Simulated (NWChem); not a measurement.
|  | SMILES | formula | geometry optimised at |
|---|---|---|---|
| A | [F][Ge][I] | GeIF, singlet | PBE0/def2-SVP |
| B | [Ge]([I])[I] | GeI2, singlet | PBE0/def2-SVP |
| C | [SiH3][O][GaH2] | GaSiH5O | PBE0/def2-SVP |
| D | [GeH][I] | GeHI, singlet | PBE0/def2-SVP |

Rank by lowest singlet excitation energy, lowest first, as NWChem gives it at PBE0/def2-SVPD, TDA; def2 core potentials past Kr. Flexible species stand in one conformer each, which need not be the lowest.

D (2.43 eV), B (2.83 eV), A (3.41 eV), C (5.40 eV)
